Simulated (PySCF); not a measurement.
C2H7FGe

C2H7FGe is a small molecule, neutral, singlet. The structure, one conformer, was relaxed in the gas phase by PBE0-D3(BJ)/def2-SVP. No frequency run checks that it is a minimum.

SMILES: [CH3][GeH]([CH3])[F]

Coordinates in Å:
```
Ge1    -0.046   -0.717    0.019
C2      0.414    0.362    1.562
C3     -0.251    0.326   -1.601
F4     -1.620   -1.412    0.359
H5      0.897   -1.922   -0.166
H6      1.417    0.798    1.437
H7      0.409   -0.248    2.477
H8     -0.312    1.180    1.680
H9      0.705    0.796   -1.876
H10    -0.581   -0.311   -2.434
H11    -1.000    1.117   -1.446
```

Shieldings: GIAO PBE0/pcSseg-2. Shifts are against computed references at the same level: C TMS (σ 184.1 ppm), H TMS (σ 31.24 ppm). Core levels by delta-SCF with SCAN, pcX-2 on the ionised atom and pcseg-1 elsewhere, spin-free X2C; from the vacuum level, for chosen atoms.

Q: Give the shieldings and core levels atom by atom.

A: 
```
     atoms        bonded to  σ (ppm)  δ (ppm)  core level (eV)
       Ge1  2 C + 1 F + 1 H   1236.9        -                -
     C2 C3       1 Ge + 3 H    183.8      0.3        1s 290.53
        F4             1 Ge    404.0        -        1s 690.74
        H5             1 Ge    25.71     5.54                -
  H6 H7 H8              1 C    30.80     0.44                -
H9 H10 H11              1 C    30.80     0.44                -
```

Values are those of this one static structure, with the three H of a rotating XH3 group averaged; atoms that internal rotation interchanges would show their mean in an NMR spectrum.

Q: By CAM-B3LYP/def2-SVPD (TDDFT singlets, Tamm-Dancoff triplets, ionisation by delta-SCF), where does absorption start, and what does vertical ionisation take?

A: The lowest singlet lies at 8.07 eV (f 0.005), the strongest of the first 6 at 8.26 eV (f 0.102), the lowest triplet at 7.73 eV; vertical ionisation takes 11.04 eV.

Shieldings and excitations lack spin-orbit coupling, which matters at and next to atoms heavier than Zn.

The 3 runs behind this took 79 s in all, one thread each of Arm Neoverse V2 on a shared host, launched as `OMP_NUM_THREADS=1 python cluster_run.py task.json out`.
